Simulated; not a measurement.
A structure relaxed at PBE-D4/def2-SVP, charge 0, singlet:

```xyz
23

C     0.744   -0.190    1.003
H     1.396   -0.356    1.879
Co   -1.121    0.159    0.866
C    -1.367    0.108    2.613
O    -1.528    0.074    3.758
C    -2.753    0.497    0.180
O    -3.807    0.715   -0.240
C    -0.618    2.035    0.653
O    -0.967    3.109    0.961
Co    0.785    1.132   -0.365
C     1.661   -0.225   -1.463
O     2.508   -0.337   -2.263
C     2.205    1.940    0.302
O     3.135    2.470    0.740
C     0.359    2.081   -1.838
O     0.101    2.699   -2.778
Co    0.341   -1.293   -0.495
C     1.372   -2.612    0.062
O     2.048   -3.477    0.427
C    -1.311   -1.740    0.447
O    -2.025   -2.646    0.645
C    -0.359   -1.876   -2.049
O    -0.798   -2.267   -3.044
```

**Question.** Give its formula and point group.

**Answer.** C₁₀HCo₃O₉. Point group C3v (tolerance 0.1 Å).

**Question.** Summarise the bond lengths by kind (pairs closer than 1.2 times the sum of covalent radii, bridged metal pairs left out).

**Answer.** 15 × C–Co 1.76 to 1.95 Å; 9 × C–O 1.15 to 1.17 Å; 3 × Co–Co 2.47 Å; 1 × C–H 1.10 Å.

The restricted singlet is unstable towards broken spin symmetry in Hartree–Fock (as tested in another run); at PBE-D4/def2-SVP this wasn't settled.

Cost: the PBE-D4/def2-SVP relaxation behind this (23 atoms in its input) took 66 s on one NVIDIA H100 GPU, with 2 threads of AMD EPYC 7R13. The command was `dft run in.yaml --threads 2 --pin off --events-out ev --progress --plain --max-ram 32768MiB --backend cuda --devices 0, --max-vram 18GiB`. The host and GPU were shared, so the time is rough. The program was a development build.
